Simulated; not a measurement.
Two structures of CH10FNSi, singlet, reached by relaxing down either side of one saddle point (PBE0-D4/def2-TZVP). Energies are electronic, without zero-point energy. Basis: def2-TZVPP and def2-QZVPP; cores frozen in the correlated methods. Extrapolation: Hartree–Fock as exp(−7.88 √X), correlation as X^−2.97. First:

| atom | x (Å) | y (Å) | z (Å) |
| --- | --- | --- | --- |
| Si1 | -1.2515 | -0.8160 | 0.3967 |
| C2 | -0.5415 | -0.4672 | 2.0826 |
| H3 | -0.2911 | -1.5763 | -0.4541 |
| H4 | -2.5042 | -1.6184 | 0.4719 |
| H5 | -1.5791 | 0.4448 | -0.3295 |
| H6 | 1.6667 | 1.2528 | -2.7618 |
| N7 | 1.0809 | 0.8067 | -2.0666 |
| H8 | 1.5790 | 1.0341 | -0.5475 |
| F9 | 1.8346 | 1.1426 | 0.3806 |
| H10 | 0.3719 | 0.1210 | 1.9718 |
| H11 | -0.3030 | -1.3978 | 2.6023 |
| H12 | -1.2523 | 0.0932 | 2.6938 |
| H13 | 1.0503 | -0.1853 | -2.2699 |
| H14 | 0.1393 | 1.1660 | -2.1702 |

Second:

| atom | x (Å) | y (Å) | z (Å) |
| --- | --- | --- | --- |
| Si1 | -0.5422 | -0.9892 | -0.8464 |
| C2 | 0.3039 | -0.1596 | 2.8199 |
| H3 | -0.8183 | -2.1885 | -0.0050 |
| H4 | -0.8609 | -1.3435 | -2.2470 |
| H5 | -1.3618 | 0.1235 | -0.3200 |
| H6 | 0.5288 | 1.9484 | -1.7306 |
| N7 | 0.1461 | 1.2697 | -2.3776 |
| H8 | 1.0533 | -0.1878 | 2.0296 |
| F9 | 1.0319 | -0.7377 | -0.6385 |
| H10 | 0.7640 | 0.1722 | 3.7504 |
| H11 | -0.1139 | -1.1568 | 2.9565 |
| H12 | -0.4925 | 0.5309 | 2.5425 |
| H13 | 0.9025 | 0.9747 | -2.9829 |
| H14 | -0.5409 | 1.7436 | -2.9508 |

**Question.** Which bonds change from the first to the second?

**Answer.** CH₆Si ([CH3][SiH3]) + NH₃ + HF → SiH₃F ([F][SiH3]) + CH₄ + NH₃; bonds formed: Si1–F9, C2–H8; bonds broken: Si1–C2, H8–F9.

**Question.** Give the saddle point's structure and its height above each. (Judge from chemistry; the value comes from the calculation.)

**Answer.** The calculation gives: 2.065 eV above the first and 2.954 eV above the second (CCSD(T) at an estimated basis limit (MP2 extrapolated from triple and quadruple zeta, plus CCSD(T) − MP2 in triple zeta)).
| atom | x (Å) | y (Å) | z (Å) |
| --- | --- | --- | --- |
| Si1 | -0.3602 | -0.1359 | -0.1716 |
| C2 | -0.0726 | -0.4637 | 1.9121 |
| H3 | 0.5096 | -1.3079 | -0.4892 |
| H4 | -1.7185 | -0.7279 | -0.4430 |
| H5 | -0.7370 | 1.2853 | 0.0928 |
| H6 | 0.9754 | 0.9109 | -1.9573 |
| N7 | 0.0557 | 0.4904 | -2.0693 |
| H8 | 0.8997 | 0.1709 | 1.1625 |
| F9 | 1.5870 | 0.6797 | 0.3633 |
| H10 | -0.1743 | 0.3349 | 2.6506 |
| H11 | 0.5673 | -1.2656 | 2.2870 |
| H12 | -1.0736 | -0.9035 | 1.8172 |
| H13 | 0.1252 | -0.2656 | -2.7414 |
| H14 | -0.5838 | 1.1980 | -2.4136 |

The search had been set up for a ligand exchange through a proton shuttle (forming Si1–N7, H6–F9, C2–H8, breaking Si1–C2, H6–N7, H8–F9); from that guess it ended on this step instead.

No T1 diagnostic of these runs exceeds 0.011. The start structure is not quite a true minimum (one mode of 37i cm⁻¹).

Labels in which every atom is bracketed show which atoms are joined, not bond orders.

For scale, one of the runs: CCSD(T)/def2-TZVPP, 275 basis functions, launched by `dft run in.yaml --threads 8 --pin off --events-out ev --progress --plain --max-ram 19148MiB`. Hardware: 8 CPU threads of an AMD EPYC, shared host. Wall time 5.4 min; peak host memory 7.7 GiB.
